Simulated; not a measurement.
Two isomers of C2H7AlSi: A = `C[SiH]1[CH2][AlH]1`, B = `[AlH2][CH]1C[SiH2]1`.

Calculated with an electronic-structure code (gas phase, PBE0-D4/def2-TZVP geometries, no zero-point term in ΔE). CBS: MP2 limit from def2 TZ/QZ plus the TZ coupled-cluster correction, frozen cores. DFT in def2-TZVPP. B3LYP here is the variant with VWN-RPA as its local correlation; programs differ in this.

A:

```xyz
11

C     1.541   -0.056   -1.103
Si   -0.176   -0.442   -0.455
C    -0.605   -0.085    1.373
Al   -1.978    0.818    0.312
H     2.269   -0.759   -0.690
H     1.843    0.957   -0.829
H     1.567   -0.134   -2.193
H    -0.557   -1.843   -0.801
H    -0.643   -0.877    2.120
H     0.027    0.734    1.754
H    -3.287    1.688    0.511
```

B:

Z-matrix (Å, degrees):
```
C
C 1 1.532
Si 1 1.890 2 64.1
Al 1 1.911 2 127.7 3 90.9
H 1 1.090 2 114.8 3 -101.7
H 2 1.086 1 116.8 3 -111.6
H 2 1.086 1 116.2 3 111.2
H 3 1.476 1 119.0 2 -106.7
H 3 1.480 1 118.6 2 104.8
H 4 1.590 1 119.3 2 -3.6
H 4 1.587 1 118.7 2 -178.8
```

**Question.** Which is lower in electronic energy at CCSD(T)/CBS, and by how much? (Estimate.)

**Answer.** Computed: A, by 13.2 kJ/mol.

**Question.** Give E(B) − E(A) in kJ/mol with HF/def2-TZVPP, CCSD/def2-TZVPP, PBE0-D4, B3LYP, ωB97M-V, B3LYP-D4, PBE-D4. (Estimate.)

**Answer.** The program gave: HF/def2-TZVPP 8.5, CCSD/def2-TZVPP 13.3, PBE0-D4 21.7, B3LYP 16.9, ωB97M-V 10.8, B3LYP-D4 14.1, PBE-D4 23.4. None reverses the order clearly.

**Question.** Does the order hold for the free energy at 298.15 K (harmonic terms from PBE0-D4)? (Best estimate.)

**Answer.** Computed: Yes: G(B) − G(A) = +5.1 kJ/mol.

Largest T1 diagnostic: 0.012.

Leaving LDA and LC-ωPBE aside and taking each functional with its dispersion term where it has one, the values, not all of them listed here, spread over 13.8 kJ/mol, from B97M-V to PBE-D4. At CCSD(T), def2-SVP lies −12.0 kJ/mol from the extrapolated value and def2-TZVPP −0.1 kJ/mol.

Wall times of runs on species here (11 atoms): PBE-D4/def2-TZVPP single point (2 runs), 2.9 to 4.2 s each; LC-wPBE/def2-TZVPP single point (2 runs), 3.1 to 4.5 s each; B3LYP-D4/def2-TZVPP single point (2 runs), 5.5 to 8 s each; B97M-V/def2-TZVPP single point (2 runs), 9 to 17 s each; PBE0-D4/def2-TZVP relaxation (2 runs), 51 to 54 s each; CCSD(T)/def2-TZVPP single point (2 runs), 4.6 to 8 min each. They ran on 2 threads of AMD EPYC 9B14 or Arm Neoverse V1. The hosts were shared, so the times are rough. The program was a development build.
